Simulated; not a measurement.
Born–Oppenheimer molecular dynamics of H$_{11}$NOSi$_{2}$ (15 atoms, charge 0, multiplicity 1). It starts from a rough guess of a transition structure, not a stationary point.

All numbers below come from UKS PBE0/STO-3G.

* ensemble: NVE (velocity Verlet)
* time step: 0.5 fs
* steps asked: 150
* starting velocities drawn for: 600 K
* seed: 740898

First frame:

```xyz
15
Properties=species:S:1:pos:R:3
Si -0.253 -0.140 -1.329
H 0.398 -1.161 0.105
H -1.064 0.689 -2.290
H -0.722 -1.453 -1.806
Si 1.704 1.064 -1.165
H -1.193 -0.021 1.254
O -1.549 0.504 0.143
H 0.153 -1.202 1.057
N -0.537 -0.786 2.133
H 2.075 1.447 0.204
H 2.817 0.263 -1.691
H 1.707 2.302 -1.956
H -2.427 0.189 -0.061
H 0.009 -0.243 2.783
H -1.118 -1.452 2.620
```

(1) What does the run give?

(2) What happens to the structure?

(3) How do temperature and energy run in time?

Answers

(1) The run went to its last step.

```yaml
steps_done: 150
time_covered: 75 fs
mean_temperature_over_the_second_half: 1374 K
spread_of_the_potential_energy_over_the_second_half: 13.9 meV per atom
mean_potential_energy_of_the_second_half_above_the_start: -86.7 meV per atom
```

The conserved energy stayed within 0.72 meV per atom of its start (net change 0.14 meV per atom), so the integration is sound. The kinetic energy rose, since the run started high on the potential surface and went downhill. It ends in pieces (H2 + H3N + H6OSi2), so much of that is their flight and rotation, not heat. A run of 0.075 ps of so small a system gives no equilibrium averages. The orbitals were unrestricted but ended closed-shell. Limits of this set-up: minimal basis.

(2) The planned step would form Si1–O7, H6–N9, H2–H8 and break Si1–H2, H6–O7, H8–N9. These pairs go: Si1–O7 2.07 → 1.77 Å, H6–N9 1.34 → 1.06 Å, H2–H8 0.98 → 0.81 Å, Si1–H2 1.88 → 6.91 Å, H6–O7 1.28 → 2.70 Å, H8–N9 1.34 → 4.23 Å. In the last frame they stand as after the step (other bonds may differ from the relaxed reactants and products). It ends as H2 + H3N + H6OSi2. Pairs count as bonded within 1.25 times the sum of covalent radii (0.12 Å more for H–H). Another seed would give other details.

(3) 
```tsv
time (fs)	T (K)	potential energy less start (eV)	conserved less start (meV/atom)
0	600	0.000	0.00
3.5	558	0.072	0.03
7	800	-0.338	-0.12
10.5	881	-0.471	0.03
14	894	-0.491	0.18
17.5	926	-0.549	-0.10
21	747	-0.247	-0.02
24.5	840	-0.405	-0.05
28	1172	-0.962	-0.07
31.5	1503	-1.520	-0.22
35	1516	-1.538	0.08
38.5	1336	-1.240	-0.16
42	1327	-1.222	-0.06
45.5	1469	-1.465	-0.34
49	1412	-1.359	0.38
52.5	1474	-1.462	0.44
56	1386	-1.319	0.15
59.5	1294	-1.165	0.08
63	1111	-0.857	0.13
66.5	1272	-1.130	-0.09
70	1433	-1.401	-0.01
73.5	1432	-1.403	-0.31
```

The run took 16 min on 1 thread of Arm Neoverse N1, on a shared host, peak memory 0.16 GiB.
